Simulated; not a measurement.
## Nudged elastic band run: C$_{5}$H$_{12}$Si

Input:

```yaml
crystal:
  periodic: [false, false, false]
  atoms:
    - { symbol: C, position_ang: [0.488645, -2.119794, -0.695619] }
    - { symbol: C, position_ang: [1.083009, -1.177622, 0.06144] }
    - { symbol: C, position_ang: [0.99162, 0.343252, -0.133711] }
    - { symbol: C, position_ang: [0.483441, 0.755349, -1.551491] }
    - { symbol: Si, position_ang: [-0.112779, 1.078651, 1.239463] }
    - { symbol: C, position_ang: [-1.854344, 0.380068, 1.100768] }
    - { symbol: H, position_ang: [-0.12136, -1.870445, -1.578817] }
    - { symbol: H, position_ang: [0.588586, -3.192911, -0.461759] }
    - { symbol: H, position_ang: [1.678886, -1.493977, 0.941524] }
    - { symbol: H, position_ang: [2.014665, 0.760874, 0.004608] }
    - { symbol: H, position_ang: [0.522412, 1.856537, -1.670675] }
    - { symbol: H, position_ang: [-0.563056, 0.430821, -1.713509] }
    - { symbol: H, position_ang: [1.109618, 0.297736, -2.343385] }
    - { symbol: H, position_ang: [0.458646, 0.743071, 2.538565] }
    - { symbol: H, position_ang: [-0.139483, 2.531182, 1.104074] }
    - { symbol: H, position_ang: [-2.48958, 0.709226, 1.942603] }
    - { symbol: H, position_ang: [-2.343124, 0.703943, 0.164822] }
    - { symbol: H, position_ang: [-1.833501, -0.724461, 1.102897] }
basis:
  gaussian: { orbitals: STO-3G }
hamiltonian:
  xc: revpbe
  dispersion: d4
neb:
  order_check: false
  images: 9
  f_tol: 0.05
  max_iterations: 33
  final_atoms:
    - { symbol: C, position_ang: [0.50071572, -2.14458936, -0.60237976] }
    - { symbol: C, position_ang: [1.08863097, -1.17147048, 0.11982062] }
    - { symbol: C, position_ang: [0.99417953, 0.34043873, -0.13412848] }
    - { symbol: C, position_ang: [0.49913536, 0.69672541, -1.57134931] }
    - { symbol: Si, position_ang: [-0.1287216, 1.12053109, 1.19924874] }
    - { symbol: C, position_ang: [-1.87012898, 0.42255466, 1.05320858] }
    - { symbol: H, position_ang: [-0.10622893, -1.93347729, -1.49761319] }
    - { symbol: H, position_ang: [0.60475147, -3.20731074, -0.32621318] }
    - { symbol: H, position_ang: [1.68038804, -1.45199722, 1.01470632] }
    - { symbol: H, position_ang: [2.01402573, 0.76725541, -0.00101412] }
    - { symbol: H, position_ang: [0.52932545, 1.7933075, -1.72993203] }
    - { symbol: H, position_ang: [-0.5423154, 0.35656378, -1.73390462] }
    - { symbol: H, position_ang: [1.13891561, 0.21707798, -2.33906097] }
    - { symbol: H, position_ang: [0.42109159, 0.82157264, 2.51637747] }
    - { symbol: H, position_ang: [-0.14836748, 2.56841001, 1.02098839] }
    - { symbol: H, position_ang: [-1.85082074, -0.68203782, 1.07371306] }
    - { symbol: H, position_ang: [-2.51409155, 0.7662309, 1.88270565] }
    - { symbol: H, position_ang: [-2.34818381, 0.7317148, 0.10662483] }
  initial_path:
    images:
      - { positions_ang: [[0.488645, -2.119794, -0.695619], [1.083009, -1.177622, 0.06144], [0.99162, 0.343252, -0.133711], [0.483441, 0.755349, -1.551491], [-0.112779, 1.078651, 1.239463], [-1.854344, 0.380068, 1.100768], [-0.12136, -1.870445, -1.578817], [0.588586, -3.192911, -0.461759], [1.678886, -1.493977, 0.941524], [2.014665, 0.760874, 0.004608], [0.522412, 1.856537, -1.670675], [-0.563056, 0.430821, -1.713509], [1.109618, 0.297736, -2.343385], [0.458646, 0.743071, 2.538565], [-0.139483, 2.531182, 1.104074], [-2.48958, 0.709226, 1.942603], [-2.343124, 0.703943, 0.164822], [-1.833501, -0.724461, 1.102897]] }
      - { positions_ang: [[0.52037336, -2.13613229, -0.73519434], [1.07351341, -1.18931521, 0.04166433], [0.96932269, 0.33047578, -0.14083834], [0.48754478, 0.76177884, -1.54752579], [-0.11531181, 1.06526088, 1.24677927], [-1.86018315, 0.39386231, 1.12556774], [-0.07737277, -1.87598448, -1.62545373], [0.63091349, -3.19345722, -0.51285157], [1.657591, -1.51060066, 0.93149684], [1.99699052, 0.74526316, 0.00595128], [0.50646825, 1.859557, -1.64769689], [-0.5660834, 0.43829022, -1.71575536], [1.09299988, 0.32425434, -2.34352875], [0.46050968, 0.72087666, 2.55164519], [-0.12864263, 2.52204732, 1.12431518], [-2.49198775, 0.79680613, 1.67757928], [-2.26412265, 0.45414624, 0.28745567], [-1.93022188, -0.49562905, 1.328188]] }
      - { positions_ang: [[0.55210171, -2.15247058, -0.77476969], [1.06401782, -1.20100842, 0.02188865], [0.94702538, 0.31769957, -0.14796567], [0.49164857, 0.76820868, -1.54356057], [-0.11784461, 1.05187076, 1.25409553], [-1.8660223, 0.40765663, 1.15036748], [-0.03338555, -1.88152395, -1.67209046], [0.67324097, -3.19400343, -0.56394414], [1.63629599, -1.52722431, 0.92146968], [1.97931603, 0.72965233, 0.00729456], [0.49052449, 1.862577, -1.62471877], [-0.56911081, 0.44575943, -1.71800172], [1.07638175, 0.35077268, -2.3436725], [0.46237336, 0.69868232, 2.56472537], [-0.11780226, 2.51291264, 1.14455636], [-2.49439549, 0.88438627, 1.41255557], [-2.1851213, 0.20434949, 0.41008933], [-2.02694276, -0.26679709, 1.553479]] }
      - { positions_ang: [[0.58383007, -2.16880887, -0.81434503], [1.05452223, -1.21270164, 0.00211298], [0.92472807, 0.30492335, -0.15509301], [0.49575235, 0.77463852, -1.53959536], [-0.12037742, 1.03848064, 1.2614118], [-1.87186146, 0.42145094, 1.17516721], [0.01060168, -1.88706343, -1.71872719], [0.71556846, -3.19454965, -0.61503672], [1.61500099, -1.54384797, 0.91144252], [1.96164155, 0.71404149, 0.00863784], [0.47458074, 1.865597, -1.60174066], [-0.57213821, 0.45322865, -1.72024808], [1.05976363, 0.37729101, -2.34381626], [0.46423704, 0.67648798, 2.57780556], [-0.10696189, 2.50377795, 1.16479753], [-2.49680324, 0.9719664, 1.14753185], [-2.10611995, -0.04544727, 0.532723], [-2.12366365, -0.03796514, 1.77877]] }
      - { positions_ang: [[0.61555842, -2.18514716, -0.85392037], [1.04502664, -1.22439485, -0.01766269], [0.90243077, 0.29214714, -0.16222034], [0.49985613, 0.78106836, -1.53563015], [-0.12291023, 1.02509051, 1.26872806], [-1.87770061, 0.43524525, 1.19996695], [0.05458891, -1.8926029, -1.76536391], [0.75789594, -3.19509586, -0.66612929], [1.59370599, -1.56047162, 0.90141536], [1.94396706, 0.69843066, 0.00998112], [0.45863698, 1.86861701, -1.57876255], [-0.57516561, 0.46069787, -1.72249444], [1.04314551, 0.40380935, -2.34396001], [0.46610073, 0.65429364, 2.59088574], [-0.09612152, 2.49464327, 1.18503871], [-2.49921098, 1.05954654, 0.88250814], [-2.0271186, -0.29524402, 0.65535666], [-2.22038453, 0.19086681, 2.004061]] }
      - { positions_ang: [[0.64728678, -2.20148545, -0.89349571], [1.03553104, -1.23608806, -0.03743837], [0.88013346, 0.27937092, -0.16934768], [0.50395991, 0.7874982, -1.53166494], [-0.12544303, 1.01170039, 1.27604433], [-1.88353976, 0.44903956, 1.22476669], [0.09857614, -1.89814238, -1.81200064], [0.80022343, -3.19564208, -0.71722186], [1.57241098, -1.57709528, 0.8913882], [1.92629258, 0.68281982, 0.01132441], [0.44269323, 1.87163701, -1.55578444], [-0.57819302, 0.46816709, -1.72474081], [1.02652738, 0.43032769, -2.34410376], [0.46796441, 0.6320993, 2.60396593], [-0.08528115, 2.48550859, 1.20527989], [-2.50161873, 1.14712667, 0.61748442], [-1.94811725, -0.54504078, 0.77799033], [-2.31710541, 0.41969876, 2.22935201]] }
      - { positions_ang: [[0.61797257, -2.19010623, -0.83527252], [1.04615103, -1.22316455, -0.00598657], [0.90294267, 0.29158448, -0.16230384], [0.502995, 0.76934364, -1.53960181], [-0.12609875, 1.03346653, 1.26068521], [-1.8808576, 0.44374258, 1.19045507], [0.05761512, -1.90520936, -1.74912315], [0.76112904, -3.19797581, -0.63902013], [1.59400639, -1.55207567, 0.91605182], [1.94383921, 0.69970694, 0.0088567], [0.46001967, 1.85597111, -1.59061396], [-0.57101749, 0.44584643, -1.72657357], [1.04900503, 0.38767775, -2.3430952], [0.45858984, 0.66999397, 2.58644824], [-0.09789842, 2.50208887, 1.16842159], [-2.37145913, 0.78129377, 0.70873015], [-2.06131211, -0.28278644, 0.99893339], [-2.32332109, 0.48210197, 1.80480657]] }
      - { positions_ang: [[0.58865836, -2.17872701, -0.77704933], [1.05677102, -1.21024103, 0.02546523], [0.92575189, 0.30379805, -0.15526], [0.50203009, 0.75118909, -1.54753868], [-0.12675446, 1.05523267, 1.24532609], [-1.87817545, 0.4384456, 1.15614345], [0.01665411, -1.91227634, -1.68624566], [0.72203464, -3.20030954, -0.56081839], [1.6156018, -1.52705605, 0.94071545], [1.96138584, 0.71659406, 0.00638899], [0.47734612, 1.8403052, -1.62544347], [-0.56384197, 0.42352576, -1.72840633], [1.07148268, 0.3450278, -2.34208664], [0.44921528, 0.70788864, 2.56893054], [-0.11051568, 2.51866916, 1.13156329], [-2.24129953, 0.41546087, 0.79997588], [-2.17450697, -0.02053211, 1.21987646], [-2.32953677, 0.54450518, 1.38026114]] }
      - { positions_ang: [[0.55934415, -2.16734779, -0.71882614], [1.067391, -1.19731751, 0.05691702], [0.9485611, 0.31601161, -0.14821616], [0.50106518, 0.73303453, -1.55547556], [-0.12741017, 1.07699881, 1.22996697], [-1.87549329, 0.43314862, 1.12183182], [-0.0243069, -1.91934332, -1.62336817], [0.68294025, -3.20264327, -0.48261666], [1.63719721, -1.50203644, 0.96537907], [1.97893247, 0.73348118, 0.00392129], [0.49467256, 1.8246393, -1.66027299], [-0.55666644, 0.4012051, -1.73023909], [1.09396032, 0.30237786, -2.34107808], [0.43984072, 0.7457833, 2.55141285], [-0.12313295, 2.53524944, 1.09470499], [-2.11113993, 0.04962797, 0.8912216], [-2.28770183, 0.24172223, 1.44081952], [-2.33575245, 0.60690838, 0.9557157]] }
      - { positions_ang: [[0.53002994, -2.15596857, -0.66060295], [1.07801099, -1.184394, 0.08836882], [0.97137031, 0.32822517, -0.14117232], [0.50010027, 0.71487997, -1.56341243], [-0.12806589, 1.09876495, 1.21460786], [-1.87281113, 0.42785164, 1.0875202], [-0.06526791, -1.92641031, -1.56049068], [0.64384586, -3.20497701, -0.40441492], [1.65879262, -1.47701683, 0.9900427], [1.9964791, 0.75036829, 0.00145358], [0.51199901, 1.8089734, -1.69510251], [-0.54949092, 0.37888444, -1.73207186], [1.11643797, 0.25972792, -2.34006952], [0.43046615, 0.78367797, 2.53389516], [-0.13575021, 2.55182973, 1.05784669], [-1.98098033, -0.31620492, 0.98246733], [-2.40089669, 0.50397657, 1.66176258], [-2.34196813, 0.66931159, 0.53117027]] }
      - { positions_ang: [[0.50071572, -2.14458936, -0.60237976], [1.08863097, -1.17147048, 0.11982062], [0.99417953, 0.34043873, -0.13412848], [0.49913536, 0.69672541, -1.57134931], [-0.1287216, 1.12053109, 1.19924874], [-1.87012898, 0.42255466, 1.05320858], [-0.10622893, -1.93347729, -1.49761319], [0.60475147, -3.20731074, -0.32621318], [1.68038804, -1.45199722, 1.01470632], [2.01402573, 0.76725541, -0.00101412], [0.52932545, 1.7933075, -1.72993203], [-0.5423154, 0.35656378, -1.73390462], [1.13891561, 0.21707798, -2.33906097], [0.42109159, 0.82157264, 2.51637747], [-0.14836748, 2.56841001, 1.02098839], [-1.85082074, -0.68203782, 1.07371306], [-2.51409155, 0.7662309, 1.88270565], [-2.34818381, 0.7317148, 0.10662483]] }
```

Launched with:

```bash
$ dft run input.yaml --threads 1 --pin off --max-ram 2048MiB --backend cpu --events-out ev --progress --plain --runs-dir out
```

Output, in part (warnings, iteration lines, the closing report on the highest movable image, with atoms numbered from 0):

```
NEB end point (image 0): max|allowed force component| = 7.253e-3 eV/Å (the criterion of neb.relax_end_points is 1.000e-2)
NEB end point (image 10): max|allowed force component| = 8.425e-3 eV/Å (the criterion of neb.relax_end_points is 1.000e-2)
NEB iter   1: max|band force component| = 3.010e2 eV/Å  barrier→ = 84.3306 eV  barrier← = 84.3306 eV  Δτ_max = 0.1996 Å  (242 SCF iters)
NEB iter   2: max|band force component| = 1.167e2 eV/Å  barrier→ = 35.2870 eV  barrier← = 35.2870 eV  Δτ_max = 0.1922 Å  (221 SCF iters)
NEB iter   3: max|band force component| = 5.132e1 eV/Å  barrier→ = 17.8734 eV  barrier← = 17.8734 eV  Δτ_max = 0.1960 Å  (225 SCF iters)
NEB iter   4: max|band force component| = 1.760e1 eV/Å  barrier→ = 8.4491 eV  barrier← = 8.4491 eV  Δτ_max = 0.1956 Å  (220 SCF iters)
NEB iter   5: max|band force component| = 8.309e0 eV/Å  barrier→ = 3.5288 eV  barrier← = 3.5288 eV  Δτ_max = 0.1980 Å  (216 SCF iters)
NEB iter   6: max|band force component| = 3.625e0 eV/Å  barrier→ = 1.1598 eV  barrier← = 1.1598 eV  Δτ_max = 0.2000 Å  (224 SCF iters)
NEB iter   7: max|band force component| = 6.773e0 eV/Å  barrier→ = 1.5956 eV  barrier← = 1.5956 eV  Δτ_max = 0.1002 Å  (215 SCF iters)
NEB iter   8: max|band force component| = 2.062e0 eV/Å  barrier→ = 0.2320 eV  barrier← = 0.2320 eV  Δτ_max = 0.1050 Å  (207 SCF iters)
NEB iter   9: max|band force component| = 8.276e-1 eV/Å  barrier→ = 0.0721 eV  barrier← = 0.0720 eV  Δτ_max = 0.1162 Å  (217 SCF iters)
NEB iter  10: max|band force component| = 2.384e-1 eV/Å  barrier→ = 0.0462 eV  barrier← = 0.0462 eV  CI = image 8  Δτ_max = 0.1523 Å  (218 SCF iters)
NEB iter  11: max|band force component| = 2.690e-1 eV/Å  barrier→ = 0.0486 eV  barrier← = 0.0486 eV  CI = image 8  Δτ_max = 0.0614 Å  (216 SCF iters)
NEB iter  12: max|band force component| = 1.383e-1 eV/Å  barrier→ = 0.0415 eV  barrier← = 0.0415 eV  CI = image 8  Δτ_max = 0.0504 Å  (223 SCF iters)
NEB iter  13: max|band force component| = 9.814e-2 eV/Å  barrier→ = 0.0414 eV  barrier← = 0.0414 eV  CI = image 8  Δτ_max = 0.0159 Å  (222 SCF iters)
NEB iter  14: max|band force component| = 2.302e-2 eV/Å  barrier→ = 0.0412 eV  barrier← = 0.0412 eV  CI = image 8  Δτ_max = 0.0000 Å  (370 SCF iters)
Total energy: -13101.50477948 eV, -481.4714201272 hartree
Atom 0 at     0.457615    -2.116341    -0.666520 Å, force     0.022787    -0.014610     0.018467 eV/Å
Atom 1 at     1.060606    -1.175671     0.086038 Å, force    -0.006371     0.005051    -0.011623 eV/Å
Atom 2 at     0.999674     0.343592    -0.128288 Å, force    -0.001657    -0.002052    -0.002238 eV/Å
Atom 3 at     0.522678     0.746424    -1.559388 Å, force     0.001395    -0.000027     0.000451 eV/Å
Atom 4 at    -0.125545     1.110793     1.211369 Å, force    -0.014844    -0.006978    -0.003217 eV/Å
Atom 5 at    -1.854581     0.359938     1.099078 Å, force     0.008379     0.006275     0.003105 eV/Å
Atom 6 at    -0.130974    -1.871508    -1.565240 Å, force    -0.004091     0.008147     0.001920 eV/Å
Atom 7 at     0.536837    -3.187167    -0.414219 Å, force    -0.010655     0.000387    -0.012422 eV/Å
Atom 8 at     1.637946    -1.493595     0.977711 Å, force    -0.002568     0.004238     0.004593 eV/Å
Atom 9 at     2.025624     0.747840     0.025667 Å, force     0.000020    -0.001406    -0.000802 eV/Å
Atom 10 at     0.591703     1.844263    -1.694582 Å, force     0.000104     0.000085     0.000316 eV/Å
Atom 11 at    -0.529919     0.446940    -1.731846 Å, force     0.000481    -0.000123     0.000597 eV/Å
Atom 12 at     1.147360     0.260234    -2.335326 Å, force     0.000268     0.001158    -0.000134 eV/Å
Atom 13 at     0.459003     0.854198     2.522609 Å, force     0.000557     0.000875     0.000617 eV/Å
Atom 14 at    -0.178233     2.554547     1.006636 Å, force    -0.000618     0.000307     0.000302 eV/Å
Atom 15 at    -1.923380    -0.332872     0.240919 Å, force    -0.001263     0.003916     0.008608 eV/Å
Atom 16 at    -2.103988    -0.215698     2.007965 Å, force     0.000415     0.005712    -0.008884 eV/Å
Atom 17 at    -2.630125     1.135581     0.969215 Å, force     0.007662    -0.010955     0.000343 eV/Å
Dipole moment:    -0.023097     0.093016     0.037558 e Å
```

The run converged. The profile has 2 maxima (images 3, 8) with wells between them (image 5): this band takes more than one step, which may be the mechanism or a detour left from its start path. A vibrational analysis at the climbing image gives one clearly imaginary mode, 121i cm⁻¹: a first-order saddle point. Limits of this set-up: minimal basis.

Final band (atoms are numbered from 1 in the order of the input):

```csv
image,path coordinate (Å),energy (eV),dihedral C3–Si5–C6–H17 (°)
0,0.00,0.000,-65
1,0.71,0.009,-47
2,1.43,0.032,-23
3,2.14,0.040,2
4,2.86,0.019,26
5,3.57,0.001,49
6,4.29,0.005,68
7,5.00,0.028,92
8,5.72,0.041,116
9,6.57,0.020,145
10,7.43,0.000,173
```

The run took 15 min on 1 thread of Arm Neoverse N1, on a shared host, peak memory 0.11 GiB.
